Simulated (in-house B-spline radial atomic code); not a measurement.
Whole-atom quantities along the 114-electron series, configuration [Rn] 5f14 6d10 7s2 7p2. Breit and QED terms are first order and not part of the total energy; the density at the nucleus is averaged over the nuclear charge. Computed with a B-spline radial code for spherical atoms: Dirac-Hartree-Fock, average of the configuration, finite nuclei.

For ions that NIST doesn't list, the configuration is carried over from the isoelectronic series.

```csv
ion,Z,E/Z² (Eh),Σ<r²> (bohr²),n(0)/Z³ (bohr⁻³),Lamb diamagnetic shielding (ppm),repulsion over attraction,Breit energy (eV),vacuum polarisation (eV),Dirac less non-relativistic energy (Eh)
Fl,114,-3.8255,94.181,23.289,21663.2,0.12165,2256.96,-904.01,-7024.23
Mc+,115,-3.8524,78.738,24.844,22122,0.12031,2339.78,-968.31,-7364.14
Lv2+,116,-3.8797,69.813,26.44,22593.5,0.11892,2425.54,-1037.09,-7719.22
Ts3+,117,-3.9075,63.338,28.218,23081.1,0.11748,2514.6,-1111.73,-8091.64
Og4+,118,-3.9359,58.221,30.138,23585.1,0.116,2607.05,-1192.36,-8481.77
```

Task: With what power of Z does the column «Σ<r²> (bohr²)» change over this range?

Result: A fit of the logarithm of its size against log Z from Z = 114 to 118 has slope -13.69. Unscreened non-relativistic hydrogenic orbitals would give -2.

Run times: 10 timed runs behind this needed 0.12 to 3.2 s of wall time each (median 1 s), on one thread (processor not recorded).
